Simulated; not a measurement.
Task: All-electron atom: Sg in [Rn] 5f14 6d4 7s2. Calculated with a radial shooting solver on a logarithmic mesh with Libxc functionals: Dirac Kohn-Sham, PBE, spin-unpolarised, spherical densities, finite nucleus; open shells are shared between the two j in proportion to 2j + 1; Fermi nuclear charge, rms radius 5.97 fm (estimated from 0.836 A^(1/3) + 0.57 fm). Some entries of the table are withheld. Estimate them.

| orbital | occ. | eigenvalue (eV) | r(max) (bohr) | <r^2> (bohr^2) |
|---|---|---|---|---|
| 1s1/2 | 2 | -165116.1 | 0.006081 | 0.0001705 |
| 2s1/2 | 2 | (1) | 0.03845 | 0.002446 |
| 2p1/2 | 2 | -31740.45 | 0.02596 | 0.001613 |
| 2p3/2 | 4 | -23769.74 | 0.03692 | 0.002764 |
| 3s1/2 | 2 | (2) | 0.1098 | 0.01601 |
| 3p1/2 | 2 | -8162.698 | (3) | 0.01410 |
| 3p3/2 | 4 | -6260.070 | (4) | 0.02008 |
| 3d3/2 | 4 | -5561.816 | 0.09254 | 0.01479 |
| 3d5/2 | 6 | -5214.963 | 0.09793 | 0.01633 |
| 4s1/2 | 2 | -2373.569 | 0.2432 | 0.07237 |
| 4p1/2 | 2 | -2160.408 | 0.2377 | 0.07072 |
| 4p3/2 | 4 | -1630.653 | 0.2774 | 0.09543 |
| 4d3/2 | 4 | -1296.917 | 0.2636 | 0.09162 |
| 4d5/2 | 6 | -1206.614 | 0.2741 | 0.09888 |
| 4f5/2 | 6 | (5) | 0.2262 | 0.08676 |
| 4f7/2 | 8 | (6) | 0.2307 | 0.09001 |
| 5s1/2 | 2 | -574.7863 | (7) | 0.2874 |
| 5p1/2 | 2 | -482.9715 | 0.4958 | 0.3018 |
| 5p3/2 | 4 | -338.6283 | 0.5727 | 0.4067 |
| 5d3/2 | 4 | -204.6279 | 0.5985 | 0.4750 |
| 5d5/2 | 6 | -183.6523 | 0.6214 | 0.5155 |
| 6s1/2 | 2 | (8) | 1.001 | 1.313 |
| 6p1/2 | 2 | -60.0622 | 1.067 | 1.572 |
| 6p3/2 | 4 | -35.0290 | 1.277 | 2.357 |
| 5f5/2 | 6 | -31.2890 | 0.6977 | 0.8637 |
| 5f7/2 | 8 | -27.5909 | 0.7122 | 0.9158 |
| 7s1/2 | 2 | -6.8701 | 2.539 | 10.23 |
| 6d3/2 | 1.6 | -4.5809 | 1.676 | 5.988 |
| 6d5/2 | 2.4 | -3.2050 | 1.800 | 7.431 |

Result: 
(1) 2s1/2 eigenvalue (eV): -32671.27
(2) 3s1/2 eigenvalue (eV): -8608.125
(3) 3p1/2 r(max) (bohr): 0.1004
(4) 3p3/2 r(max) (bohr): 0.1218
(5) 4f5/2 eigenvalue (eV): -767.2552
(6) 4f7/2 eigenvalue (eV): -741.3441
(7) 5s1/2 r(max) (bohr): 0.4890
(8) 6s1/2 eigenvalue (eV): -89.8054

Timing: the calculation behind this took 2.9 s of wall time on one thread (processor not recorded).
